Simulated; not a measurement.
Reaction (formal exchange of groups at the Si–C bond): `CO[Si](C)(N)Cl` + SiH₄ → `CO[Si](N)([SiH3])Cl` + CH₄

Calculated with an electronic-structure code (gas phase, PBE0-D4/def2-TZVP geometries, no zero-point term in ΔE). CBS: MP2 limit from def2 TZ/QZ plus the TZ coupled-cluster correction, frozen cores. This one scheme is used for every species. Functionals use def2-TZVPP. One conformer a species, not always the lowest.

```tsv
level	ΔE (eV)
PBE-D4	-0.04
CCSD/CBS(def2)	0.13
```

**Question.** What does CCSD(T)/CBS give? (Best estimate.)

**Answer.** The calculation gave: +0.11 eV. The listed levels differ from it by -0.15, 0.02 eV.

Largest T1 diagnostic among the species: 0.011.

In def2-TZVPP, CCSD(T) changes the Hartree–Fock value by −0.09 eV (the triples alone add −0.02 eV) and MP2 changes it by −0.05 eV. From PBE to PBE0 (25 % exact exchange), in def2-TZVPP and without D4, ΔE moves by +0.06 eV.

CCSD(T)/CBS has its own doubt, a few kJ/mol and more with outer-core shells, so smaller differences from it don't rank the levels.

Wall times of runs on species here: PBE0-D4/def2-TZVP relaxation (4 runs), 0.85 to 41 s each. They ran on 2 threads of AMD EPYC 7R13 (where recorded), plus one NVIDIA H100 GPU for 2 of the runs. Some shared hosts and GPUs; development build.
